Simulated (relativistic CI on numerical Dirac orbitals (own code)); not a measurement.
## Energy levels of At XXV

These numbers are calculated, not measured: Dirac-Coulomb-Breit CI, separate exchange-only KLI orbitals for each configuration, model QED (radiative potential, 1s self-energy scaled to tabulated hydrogen-like ionisation energies), unscaled Slater integrals (own radial code, finite nucleus).

CI space (outside the closed core [Kr]): 4d10 4f14 5s, 4d10 4f14 5p, 4d10 4f13 5s2, 4d10 4f14 5d, 4d10 4f12 5s 5p2, 4d10 4f13 5s 5p, 4d10 4f12 5s2 5p, 4d10 4f13 5p2, 4d10 4f14 5f, 4d10 4f12 5s 5d2, 4d10 4f14 5g, 4d10 4f12 5s2 5d, 4d10 4f13 5p 5d, 4d10 4f13 5s 5d, 4d10 4f12 5s 5p 5d, 4d10 4f14 6s, 4d10 4f12 5s2 5f, 4d10 4f12 5s 5f2, 4d10 4f13 5d2, 4d10 4f13 5p 5f, 4d10 4f14 6p, 4d10 4f13 5s 5f, 4d9 4f14 5s2, 4d10 4f13 5s 6s, 4d10 4f12 5s 5p 5f, 4d9 4f13 5s2 5p, 4d10 4f12 5s2 5g, 4d10 4f14 6d, 4d10 4f13 5s 6p, 4d9 4f13 5s 5p2, 4d10 4f14 6f, 4d9 4f14 5s 5p, 4d10 4f12 5s 5p 5g, 4d10 4f13 5s 5g, 4d10 4f14 7s, 4d10 4f13 5s 6d. Levels of other configurations are missing.

The lowest level is 4d10 4f14 5s 2S_1/2, with 100 % of that term; Hund's rules for 4d10 4f14 5s give 2S with J = 1/2, in agreement.

```
No.    Configuration  Term     J   E (eV)    %   Next component (%)  Landé g            jj configuration (%)
  1     4d10 4f14 5s    2S   1/2    0.000  100                         2.000                        5s (100)
  2     4d10 4f14 5p   2P°   1/2   54.816  100                         0.663                     5p1/2 (100)
  3    4d10 4f13 5s2   2F°   7/2   68.675   99  1 4d10 4f13 5p2 2F°    1.139                    4f7/2^7 (99)
  4    4d10 4f13 5s2   2F°   5/2   75.244   99  1 4d10 4f13 5p2 2F°    0.853            4f5/2^5 4f7/2^8 (99)
  5     4d10 4f14 5p   2P°   3/2   96.389  100                         1.332                     5p3/2 (100)
  6  4d10 4f13 5s 5p    4D   7/2  116.994   37                25 4F    1.206           4f7/2^7 5s 5p1/2 (99)
  7  4d10 4f13 5s 5p    2G   7/2  120.617   34                28 4D    1.105           4f7/2^7 5s 5p1/2 (96)
  8  4d10 4f13 5s 5p    4G   9/2  120.981   38                35 2G    1.190           4f7/2^7 5s 5p1/2 (98)
  9  4d10 4f13 5s 5p    2D   5/2  121.315   28                25 4F    1.083           4f7/2^7 5s 5p1/2 (94)
 10  4d10 4f13 5s 5p    4G   5/2  123.843   57                21 2F    0.756   4f5/2^5 4f7/2^8 5s 5p1/2 (96)
 11  4d10 4f13 5s 5p    2D   5/2  127.697   35                20 2F    1.021   4f5/2^5 4f7/2^8 5s 5p1/2 (97)
 12  4d10 4f13 5s 5p    2G   7/2  127.821   42                31 4G    0.989   4f5/2^5 4f7/2^8 5s 5p1/2 (97)
 13  4d10 4f13 5s 5p    4F   3/2  128.358   49                35 2D    0.663   4f5/2^5 4f7/2^8 5s 5p1/2 (98)
 14  4d10 4f13 5s 5p    4G  11/2  158.503  100                         1.270          4f7/2^7 5s 5p3/2 (100)
 15  4d10 4f13 5s 5p    2D   3/2  159.707   65                34 4D    0.927           4f7/2^7 5s 5p3/2 (95)
 16  4d10 4f13 5s 5p    4D   5/2  160.204   41                28 2F    1.156           4f7/2^7 5s 5p3/2 (96)
 17  4d10 4f13 5s 5p    4F   7/2  160.955   33                32 2F    1.224           4f7/2^7 5s 5p3/2 (99)
 18  4d10 4f13 5s 5p    4F   9/2  161.048   59                23 2G    1.250          4f7/2^7 5s 5p3/2 (100)
 19  4d10 4f13 5s 5p    4D   1/2  163.939  100                        -0.009  4f5/2^5 4f7/2^8 5s 5p3/2 (100)
 20  4d10 4f13 5s 5p    4D   3/2  165.690   49                30 4F    0.873   4f5/2^5 4f7/2^8 5s 5p3/2 (95)
 21  4d10 4f13 5s 5p    2G   9/2  166.180   58                41 4G    1.135   4f5/2^5 4f7/2^8 5s 5p3/2 (96)
 22  4d10 4f13 5s 5p    4F   5/2  167.215   31                28 2F    1.030   4f5/2^5 4f7/2^8 5s 5p3/2 (86)
 23  4d10 4f13 5s 5p    4F   7/2  167.680   31                30 2F    1.103   4f5/2^5 4f7/2^8 5s 5p3/2 (99)
 24  4d10 4f13 5s 5p    2D   5/2  168.663   72                22 4F    1.139           4f7/2^7 5s 5p3/2 (87)
 25  4d10 4f13 5s 5p    2G   9/2  169.087   83                13 4F    1.140           4f7/2^7 5s 5p3/2 (94)
 26  4d10 4f13 5s 5p    2F   7/2  170.784   73                17 2G    1.114           4f7/2^7 5s 5p3/2 (96)
 27  4d10 4f13 5s 5p    2D   3/2  174.574   75                21 4F    0.718   4f5/2^5 4f7/2^8 5s 5p3/2 (96)
 28  4d10 4f13 5s 5p    2G   7/2  175.753   71                18 2F    0.950   4f5/2^5 4f7/2^8 5s 5p3/2 (97)
 29  4d10 4f13 5s 5p    2F   5/2  177.322   78                 9 4G    0.872   4f5/2^5 4f7/2^8 5s 5p3/2 (96)
 30    4d10 4f13 5p2   2F°   7/2  178.525   34               20 4F°    1.143            4f7/2^7 5p1/2^2 (99)
```

Energies count from the lowest computed level; ° marks odd parity. Filled j subshells are mostly left out of the jj labels.

The mean weight of the leading LS term, summed over parents, in these 30 levels is 62 %, and that of the leading jj configuration (from the same eigenvectors) 97 %, so jj coupling describes them better and the LS labels are nominal.

At this charge transitions that keep the count of f electrons are usually good to a few per cent. Levels that differ in their count of f electrons can be misplaced by several ten thousand cm⁻¹, since the correlation energy of f electrons is missing or only estimated; rates across such gaps can be off by orders of magnitude.

LS names give the leading component of a level, which can be under half, so a name can repeat, a term be missing and a line seem to break the LS rules.

Run time: the run behind this took 17 s of wall time on one thread (processor not recorded).
